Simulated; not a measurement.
Values are calculated unless marked as measured or tabulated.
Ra LXXXIV, 5 electrons, occupied as [He] 2s2 2p1.

Code: a radial shooting solver on a logarithmic mesh with Libxc functionals. Model: scalar-relativistic Kohn-Sham, r2SCAN, spin-polarised, spherical densities, finite nucleus; open shells are filled with parallel spins first (spin-orbit coupling, left out, can overturn this in heavy ions); meta-GGA in the generalised Kohn-Sham scheme; Fermi nuclear charge, rms radius 5.7211 fm.

Energy parts (eV):
part                      energy
total                 -321165.33
kinetic                406528.88
electron-nucleus      -734139.39
Hartree                  9145.74
exchange-correlation    -2700.56

Orbitals (lengths in bohr, moments of r in powers of bohr; r(90%) holds 90 % of the orbital's charge):
| orbital | occ. | eigenvalue (eV) | r(90%) |
|---|---|---|---|
| 1s up | 1 | -115047.2 | 0.0268 |
| 1s down | 1 | -115009.7 | 0.0267 |
| 2s up | 1 | -28623.83 | 0.0919 |
| 2s down | 1 | -28557.01 | 0.0920 |
| 2p up | 1 | -25746.23 | 0.0876 |
| 2p down | 0 | -25669.98 | 0.0877 |

The highest occupied level is 2p up at -25746 eV. For comparison, the ionisation energy in NIST's Atomic Spectra Database is 28370 eV (theoretical). In exact Kohn-Sham theory the highest level is minus the ionisation energy, but local and semilocal functionals leave it too shallow, through self-interaction and a potential that decays too fast; potentials with the right tail come closer.

Cost: the calculation behind this needed 0.06 s of wall time on one thread (processor not recorded).
